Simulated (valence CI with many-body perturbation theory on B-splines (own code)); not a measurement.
Results of a calculation; reference values are marked as such.
Energy levels of Mt94+

Method: relativistic CI+MBPT: five valence electrons over a frozen Dirac-Fock core [Ne], radial functions for each j: 11 s, 11 p, 10 d, 8 f, 5 g, 2 h, with the one-electron correlation potential Σ1 (screened to all orders), the two-electron term Σ2, the three-electron term Σ3, Breit, model QED; selected single and double excitations, second order for the rest, scaled by the run's own slope (own B-spline code, finite nucleus).

No measured spectrum was set against this ion. As an estimate, large intervals hold to a few tenths of a per cent, small ones and those within an open d or f shell to about a per cent. Among the levels kept, up to 3900 cm⁻¹ of a level comes from second order outside the variational space, and about a tenth of that is noise between levels of different J, which matters for small intervals.

Levels 46 to 90 of 181, with energies above the lowest level, (3s^2 3p1/2^2 3p3/2) J=3/2. "Leading %" is the weight of the configuration and term that name the level; weights of strongly mixed levels are sums over their largest components and can fall short. In the jj column 3d3/2^4 stands for four electrons in 3d with j = 3/2.

```tsv
No.	Configuration	Term	J	E (Ry)	Leading %	Second component	g	Leading jj
46	3s3p³3d	²P°	3/2	279.60	26	10 % 3s3p³3d ²D°	1.339	3s 3p1/2^2 3p3/2 3d5/2 (76 %)
47	3s²3p3d²	²F°	5/2	279.79	11	11 % 3s²3p3d² ²D°	1.054	3s^2 3p1/2 3d3/2 3d5/2 (53 %)
48	3s²3p3d²	⁴D°	3/2	279.93	43	17 % 3s²3p3d² ²D°	1.113	3s^2 3p1/2 3d3/2 3d5/2 (95 %)
49	3s²3p3d²	²H°	9/2	280.20	57	31 % 3s²3p3d² ²G°	0.981	3s^2 3p1/2 3d3/2 3d5/2 (99 %)
50	3s²3p3d²	⁴P°	1/2	280.49	38	23 % 3s²3p3d² ⁴D°	1.543	3s^2 3p1/2 3d3/2 3d5/2 (78 %)
51	3s²3p3d²	⁴D°	5/2	285.72	13	13 % 3s²3p3d² ⁴F°	1.127	3s^2 3p1/2 3d3/2 3d5/2 (67 %)
52	3s²3p3d²	²F°	7/2	285.80	40	23 % 3s²3p3d² ²G°	1.092	3s^2 3p1/2 3d3/2 3d5/2 (80 %)
53	3s²3p3d²	²P°	3/2	286.77	22	16 % 3s²3p3d² ⁴D°	1.288	3s^2 3p1/2 3d3/2 3d5/2 (74 %)
54	3s3p²3d²	⁴F	7/2	303.56	29	12 % 3s3p²3d² ⁶F	1.180	3s 3p1/2^2 3d3/2 3d5/2 (100 %)
55	3s3p²3d²	⁴F	5/2	303.94	25	13 % 3s3p²3d² ⁶G	1.147	3s 3p1/2^2 3d3/2 3d5/2 (100 %)
56	3s3p²3d²	⁴P	3/2	304.88	30	21 % 3s3p²3d² ⁶D	1.520	3s 3p1/2^2 3d3/2 3d5/2 (100 %)
57	3s3p²3d²	²G	9/2	305.55	32	14 % 3s3p²3d² ⁴F	1.134	3s 3p1/2^2 3d3/2 3d5/2 (100 %)
58	3s3p²3d²	²F	5/2	306.06	26	12 % 3s3p²3d² ⁴G	1.082	3s 3p1/2^2 3d3/2 3d5/2 (100 %)
59	3s3p²3d²	²G	7/2	306.68	35	21 % 3s3p²3d² ⁴H	0.922	3s 3p1/2^2 3d3/2 3d5/2 (100 %)
60	3s3p²3d²	²P	3/2	307.14	23	8 % 3s3p²3d² ⁴D	1.093	3s 3p1/2^2 3d3/2 3d5/2 (99 %)
61	3s3p²3d²	²P	1/2	307.88	34	20 % 3s3p²3d² ⁴D	1.282	3s 3p1/2^2 3d3/2 3d5/2 (99 %)
62	3s²3p3d²	⁴D°	7/2	316.23	41	27 % 3s²3p3d² ²F°	1.226	3s^2 3p1/2 3d5/2^2 (99 %)
63	3s²3p3d²	²G°	9/2	316.75	38	25 % 3s²3p3d² ⁴G°	1.105	3s^2 3p1/2 3d5/2^2 (100 %)
64	3s²3p3d²	²P°	3/2	317.62	30	24 % 3s²3p3d² ²D°	1.288	3s^2 3p1/2 3d5/2^2 (99 %)
65	3s²3p3d²	²F°	5/2	317.91	39	29 % 3s²3p3d² ²D°	1.064	3s^2 3p1/2 3d5/2^2 (100 %)
66	3s²3p3d²	²P°	1/2	320.95	70	21 % 3s²3p3d² ⁴D°	0.617	3s^2 3p1/2 3d5/2^2 (99 %)
67	3s3p²3d²	⁴F	9/2	340.55	36	13 % 3s3p²3d² ⁶D	1.254	3s 3p1/2^2 3d5/2^2 (100 %)
68	3s3p²3d²	⁴P	5/2	342.42	23	16 % 3s3p²3d² ²D	1.327	3s 3p1/2^2 3d5/2^2 (100 %)
69	3s3p²3d²	²F	7/2	343.29	27	10 % 3s3p²3d² ²G	1.077	3s 3p1/2^2 3d5/2^2 (100 %)
70	3s3p²3d²	²D	3/2	344.00	28	15 % 3s3p²3d² ⁴F	1.031	3s 3p1/2^2 3d5/2^2 (100 %)
71	3s3p²3d²	⁴P	1/2	346.18	42	20 % 3s3p²3d² ²S	1.946	3s 3p1/2^2 3d5/2^2 (100 %)
72	3s²3p³	²P°	3/2	375.80	50	28 % 3s²3p³ ²D°	1.298	3s^2 3p3/2^3 (99 %)
73	3s3p⁴	⁴P	3/2	397.02	64	16 % 3s3p⁴ ²D	1.445	3s 3p1/2 3p3/2^3 (80 %)
74	3s3p⁴	²D	5/2	399.59	57	27 % 3s3p⁴ ⁴P	1.270	3s 3p1/2 3p3/2^3 (84 %)
75	3s3p⁴	²P	1/2	401.43	36	22 % 3s²3p²3d ⁴P	1.503	3s 3p1/2 3p3/2^3 (55 %)
76	3s3p⁴	²P	3/2	401.89	30	21 % 3s3p⁴ ⁴P	1.192	3s 3p1/2 3p3/2^3 (69 %)
77	3s²3p²3d	²F	7/2	404.78	40	29 % 3s²3p²3d ²G	1.074	3s^2 3p3/2^2 3d3/2 (99 %)
78	3s²3p²3d	⁴D	5/2	405.55	23	22 % 3s²3p²3d ²F	1.135	3s^2 3p3/2^2 3d3/2 (84 %)
79	3s²3p²3d	⁴D	3/2	406.63	25	14 % 3s²3p²3d ⁴P	1.088	3s^2 3p3/2^2 3d3/2 (78 %)
80	3s²3p²3d	⁴P	1/2	407.26	30	30 % 3s3p⁴ ²P	1.614	3s^2 3p3/2^2 3d3/2 (56 %)
81	3s²3p²3d	²D	3/2	408.25	46	18 % 3s3p⁴ ²D	0.835	3s^2 3p3/2^2 3d3/2 (71 %)
82	3s²3p²4s	⁴P	1/2	414.70	45	33 % 3s²3p²4s ²S	1.981	3s^2 3p1/2^2 4s (100 %)
83	3s3p³3d	⁶D°	3/2	421.58	30	21 % 3s3p³3d ⁴D°	1.238	3s 3p1/2 3p3/2^2 3d3/2 (88 %)
84	3s3p³3d	⁶D°	1/2	422.52	47	19 % 3s3p³3d ⁴D°	2.158	3s 3p1/2 3p3/2^2 3d3/2 (98 %)
85	3s3p³3d	⁴F°	5/2	422.91	36	24 % 3s3p³3d ⁶D°	1.176	3s 3p1/2 3p3/2^2 3d3/2 (97 %)
86	3s3p³3d	⁴G°	7/2	424.28	38	18 % 3s3p³3d ⁴F°	1.140	3s 3p1/2 3p3/2^2 3d3/2 (99 %)
87	3s²3p²4p	²P°	1/2	425.01	48	37 % 3s²3p²4p ⁴D°	0.640	3s^2 3p1/2^2 4p1/2 (100 %)
88	3s3p³3d	²G°	9/2	425.85	50	38 % 3s3p³3d ⁴G°	1.123	3s 3p1/2 3p3/2^2 3d3/2 (99 %)
89	3p⁵	²P°	3/2	426.30	22	20 % 3s3p³3d ⁴F°	1.055	3s 3p1/2 3p3/2^2 3d3/2 (69 %)
90	3s3p³3d	⁴F°	3/2	427.18	24	20 % 3p⁵ ²P°	1.075	3s 3p1/2 3p3/2^2 3d3/2 (74 %)
```

Time and hardware: the run behind this took 2.1 min (wall time) on one thread of Intel Xeon Platinum 8488C (Sapphire Rapids). The host was shared with other jobs, which can slow a run.
